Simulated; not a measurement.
Reaction (redistribution): `[NH2][AlH][SiH](F)[SiH3]` + `N=C[SiH2]N` → `N[SiH2][SiH](F)[SiH3]` + `N=[CH][AlH][NH2]`

Gas-phase electronic energies from the program, PBE0-D4/def2-TZVP geometries. CCSD(T)/CBS adds triple-zeta CCSD(T) − MP2 to the extrapolated MP2 energy (def2 sets, frozen cores). One conformer a species, not always the lowest.

```
                   species  CCSD(T)/CBS(def2) energy (Eh)
`[NH2][AlH][SiH](F)[SiH3]`                     -978.96470
              `N=C[SiH2]N`                     -440.14310
   `N[SiH2][SiH](F)[SiH3]`                    -1026.61964
        `N=[CH][AlH][NH2]`                     -392.48345
```

Q: Work out ΔE.

A: ΔE = (-1026.61964) + (-392.48345) − (-978.96470) − (-440.14310) = 0.00471 Eh = +12.4 kJ/mol.

Largest T1 diagnostic among the species: 0.013.

Wall-clock times of runs on species here: PBE0-D4/def2-TZVP vibrational analysis (2 runs), 90 s to 2.3 min each. They ran on 2 threads of Arm Neoverse V2. Shared hosts; development build.
